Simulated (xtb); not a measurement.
xtb input (GFN1-xTB):

```bash
xtb mol.xyz --gfn 1 --sp --chrg 0 --uhf 0
```
mol.xyz:
```
11

C     -1.39021031    -0.64841379     1.00566775
C     -0.61698583     0.42726344     0.26481970
F     -1.25630931     0.71903126    -0.93264633
C      0.82179664    -0.00549832     0.03098808
O      1.61717138    -0.09439175     0.92946768
O      1.09687490    -0.30006465    -1.24752609
H     -1.44270428    -1.55691893     0.40484790
H     -0.89788714    -0.87332865     1.95108082
H     -2.40214268    -0.29721984     1.20389170
H     -0.57715098     1.34961727     0.84881318
H      2.02669552    -0.57788799    -1.27920265
```

Output:

```
           -------------------------------------------------
          |                Calculation Setup                |
           -------------------------------------------------

           -------------------------------------------------
          |                 G F N 1 - x T B                 |
           -------------------------------------------------

        Reference                      10.1021/acs.jctc.7b00118
      * Hamiltonian:
        H0-scaling (s, p, d)           1.850000    2.250000    2.000000
        zeta-weighting                 0.000000
      * Dispersion:
        s8                             2.400000
        a1                             0.630000
        a2                             5.000000
        s9                             0.000000
      * Repulsion:
        kExp                           1.500000
        rExp                           1.000000
      * Coulomb:
        alpha                          2.000000
        third order                    atomic
        anisotropic                    false
      * Halogen bond correction:
        rad-scale                      1.300000
        damping                        0.440000

          ...................................................
          :                      SETUP                      :
          :.................................................:
          :  # basis functions                  34          :
          :  # atomic orbitals                  34          :
          :  # shells                           22          :
          :  # electrons                        36          :
          :  # halogen bonds                     0          :
          :  max. iterations                   250          :
          :  Hamiltonian                  GFN1-xTB          :
          :  restarted?                      false          :
          :  GBSA solvation                  false          :
          :  PC potential                    false          :
          :  electronic temp.          300.0000000     K    :
          :  accuracy                    1.0000000          :
          :  -> integral cutoff          0.2500000E+02      :
          :  -> integral neglect         0.1000000E-07      :
          :  -> SCF convergence          0.1000000E-05 Eh   :
          :  -> wf. convergence          0.2000000E-04 e    :
          :  Broyden damping             0.4000000          :
          :  net charge                          0          :
          :  unpaired electrons                  0          :
          ...................................................

 iter      E             dE          RMSdq      gap      omega  full diag
   1    -23.6418273 -0.236418E+02  0.757E+00    6.36       0.0  T
   2    -23.7554446 -0.113617E+00  0.447E+00    5.10       1.0  T
   3    -23.7553830  0.615951E-04  0.188E+00    5.59       1.0  T
   4    -23.7617216 -0.633863E-02  0.147E-01    5.25       1.0  T
   5    -23.7619154 -0.193825E-03  0.409E-02    5.31       1.0  T
   6    -23.7619213 -0.588372E-05  0.398E-03    5.31       7.6  T
   7    -23.7619214 -0.786964E-07  0.833E-04    5.31      36.2  T
   8    -23.7619214 -0.664573E-08  0.154E-04    5.31     195.2  T
   9    -23.7619214 -0.375699E-09  0.531E-05    5.31     567.8  T

   *** convergence criteria satisfied after 9 iterations ***

         #    Occupation            Energy/Eh            Energy/eV
      -------------------------------------------------------------
         1        2.0000           -0.8536239             -23.2283
       ...           ...                  ...                  ...
        12        2.0000           -0.5708136             -15.5326
        13        2.0000           -0.5497036             -14.9582
        14        2.0000           -0.5401446             -14.6981
        15        2.0000           -0.5386322             -14.6569
        16        2.0000           -0.5289506             -14.3935
        17        2.0000           -0.5020759             -13.6622
        18        2.0000           -0.4754389             -12.9374 (HOMO)
        19                         -0.2803269              -7.6281 (LUMO)
        20                         -0.1456877              -3.9644
        21                         -0.1426124              -3.8807
        22                         -0.1227576              -3.3404
        23                         -0.0847552              -2.3063
       ...                                ...                  ...
        34                          0.6936312              18.8747
      -------------------------------------------------------------
                  HL-Gap            0.1951120 Eh            5.3093 eV
             Fermi-level           -0.3778829 Eh          -10.2827 eV

 SCC (total)                   0 d,  0 h,  0 min,  0.008 sec
 SCC setup                      ...        0 min,  0.000 sec (  1.323%)
 Dispersion                     ...        0 min,  0.000 sec (  0.550%)
 classical contributions        ...        0 min,  0.000 sec (  0.221%)
 integral evaluation            ...        0 min,  0.002 sec ( 24.644%)
 iterations                     ...        0 min,  0.002 sec ( 27.818%)
 molecular gradient             ...        0 min,  0.003 sec ( 44.049%)
 printout                       ...        0 min,  0.000 sec (  1.288%)

         :::::::::::::::::::::::::::::::::::::::::::::::::::::
         ::                     SUMMARY                     ::
         :::::::::::::::::::::::::::::::::::::::::::::::::::::
         :: total energy             -23.594151647310 Eh    ::
         :: gradient norm              0.028326179319 Eh/a0 ::
         :: HOMO-LUMO gap              5.309267961074 eV    ::
         ::.................................................::
         :: SCC energy               -23.761921385294 Eh    ::
         :: -> electrostatic           0.109101755533 Eh    ::
         :: repulsion energy           0.170902141808 Eh    ::
         :: dispersion energy         -0.003132403823 Eh    ::
         :: halogen bond corr.         0.000000000000 Eh    ::
         :: add. restraining           0.000000000000 Eh    ::
         :: total charge              -0.000000000000 e     ::
         :::::::::::::::::::::::::::::::::::::::::::::::::::::

           -------------------------------------------------
          |                Property Printout                |
           -------------------------------------------------

    * Orbital Energies and Occupations

         #    Occupation            Energy/Eh            Energy/eV
      -------------------------------------------------------------
         1        2.0000           -0.8536239             -23.2283
       ...           ...                  ...                  ...
         6        2.0000           -0.6616891             -18.0055
         7        2.0000           -0.6468577             -17.6019
         8        2.0000           -0.6388213             -17.3832
         9        2.0000           -0.6225434             -16.9403
        10        2.0000           -0.5962926             -16.2259
        11        2.0000           -0.5747329             -15.6393
        12        2.0000           -0.5708136             -15.5326
        13        2.0000           -0.5497036             -14.9582
        14        2.0000           -0.5401446             -14.6981
        15        2.0000           -0.5386322             -14.6569
        16        2.0000           -0.5289506             -14.3935
        17        2.0000           -0.5020759             -13.6622
        18        2.0000           -0.4754389             -12.9374 (HOMO)
        19                         -0.2803269              -7.6281 (LUMO)
        20                         -0.1456877              -3.9644
Note: The following floating-point exceptions are signalling: IEEE_DENORMAL
normal termination of xtb
        21                         -0.1426124              -3.8807
        22                         -0.1227576              -3.3404
        23                         -0.0847552              -2.3063
        24                         -0.0789633              -2.1487
        25                         -0.0591919              -1.6107
        26                          0.0636555               1.7322
        27                          0.0947889               2.5793
        28                          0.2085067               5.6738
        29                          0.2314683               6.2986
       ...                                ...                  ...
        34                          0.6936312              18.8747
      -------------------------------------------------------------
                  HL-Gap            0.1951120 Eh            5.3093 eV
             Fermi-level           -0.3778829 Eh          -10.2827 eV

  Mulliken/CM5 charges         n(s)   n(p)   n(d)
     1C    -0.09574 -0.24056   1.013  3.083  0.000
     2C     0.20557  0.16792   1.050  2.744  0.000
     3F    -0.27928 -0.30492   1.833  5.446  0.000
     4C     0.57514  0.62759   0.983  2.442  0.000
     5O    -0.52642 -0.57689   1.720  4.806  0.000
     6O    -0.48582 -0.67909   1.697  4.789  0.000
     7H     0.05503  0.10880   0.945  0.000  0.000
     8H     0.05546  0.10963   0.945  0.000  0.000
     9H     0.05529  0.10794   0.945  0.000  0.000
    10H     0.05613  0.11887   0.944  0.000  0.000
    11H     0.38465  0.56070   0.615  0.000  0.000

Wiberg/Mayer (AO) data.
largest (>0.10) Wiberg bond orders for each atom

 ---------------------------------------------------------------------------
     #   Z sym  total        # sym  WBO       # sym  WBO       # sym  WBO
 ---------------------------------------------------------------------------
     1   6 C    3.990 --     2 C    0.991     7 H    0.984     9 H    0.983
                             8 H    0.981
     2   6 C    3.885 --     1 C    0.991    10 H    0.954     4 C    0.950
                             3 F    0.909
     3   9 F    0.996 --     2 C    0.909
     4   6 C    3.836 --     5 O    1.717     6 O    1.125     2 C    0.950
     5   8 O    1.967 --     4 C    1.717     6 O    0.139
     6   8 O    2.126 --     4 C    1.125    11 H    0.837     5 O    0.139
     7   1 H    1.000 --     1 C    0.984
     8   1 H    1.002 --     1 C    0.981
     9   1 H    1.003 --     1 C    0.983
    10   1 H    1.014 --     2 C    0.954
    11   1 H    0.870 --     6 O    0.837
 ---------------------------------------------------------------------------

Topologies differ in total number of bonds
Writing topology from bond orders to xtbtopo.mol

 dipole moment from electron density (au)
     X       Y       Z
   0.0210  -0.2994   0.1070  total (Debye):    0.810

           -------------------------------------------------
          | TOTAL ENERGY              -23.594151647310 Eh   |
          | GRADIENT NORM               0.028326179319 Eh/α |
          | HOMO-LUMO GAP               5.309267961074 eV   |
           -------------------------------------------------

------------------------------------------------------------------------
------------------------------------------------------------------------
 total:
 SCF:
```
